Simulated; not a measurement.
Results of a calculation; reference values are marked as such.
Pd I, configuration [Ar] 3d10 4s2 4p4 4d10 5p2 (not the ground configuration). Code: a radial shooting solver on a logarithmic mesh with Libxc functionals. Model: scalar-relativistic Kohn-Sham, LDA (Slater exchange, Perdew-Wang correlation), spin-polarised, spherical densities, finite nucleus; open shells are filled with parallel spins first (spin-orbit coupling, left out, can overturn this in heavy ions); Fermi nuclear charge, rms radius 4.5318 fm.

X-ray form factor f0, the Fourier transform of the density (f0(0) = 46):

| sin(theta)/lambda (1/angstrom) | f0 (electrons) |
|---|---|
| 0.05 | 44.882 |
| 0.1 | 42.363 |
| 0.15 | 39.516 |
| 0.2 | 36.678 |
| 0.25 | 33.931 |
| 0.3 | 31.357 |
| 0.4 | 26.976 |
| 0.5 | 23.678 |
| 0.6 | 21.233 |
| 0.8 | 17.715 |
| 1 | 14.868 |
| 1.25 | 11.740 |
| 1.5 | 9.272 |
| 2 | 6.452 |

The calculation behind this took 0.2 s on one thread of Arm Neoverse V2. The host was shared with other jobs.
